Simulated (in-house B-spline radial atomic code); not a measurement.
Ionising Es XLI (Es40+) with different functionals

Computed with a radial B-spline atomic code at the basis-set limit: four-component Dirac-Coulomb Hamiltonian, Fermi nucleus of rms radius 5.85048 fm, spin-restricted, spherical fractional occupations for the functionals. The ionisation energy is the difference of two self-consistent energies, [Kr] 4d10 4f13 → [Kr] 4d10 4f12, without Breit or QED terms; ε is the level of the shell that loses the electron (mean over j). The electron is taken from both j subshells in proportion to 2j + 1, so the result is a j average, not the step between ground levels.

```
           method  rung  ΔSCF (eV)  -ε(4f) (eV)
         LDA VWN5   LDA    1907.06      1869.90
LDA exchange-only   LDA          ?            ?
             OLYP   GGA    1910.83      1873.63
             BP86   GGA          ?            ?
```

**Question.** What does LDA exchange-only give?

**Answer.** ΔSCF 1903.94 eV, and -ε(4f) = 1866.78 eV.

**Question.** What does BP86 give?

**Answer.** ΔSCF 1907.00 eV, and -ε(4f) = 1869.83 eV.

**Question.** How do they compare with the NIST value?

**Answer.** NIST lists 1780 eV ± 90 (tabulated theory, ground level to ground level). Errors run from +123.94 to +130.83 eV; all lie within about twice that uncertainty, so the table can't rank the methods.

Timing: 4 timed runs behind this took 1.3 to 1.5 s of wall time each, on one thread (processor not recorded).
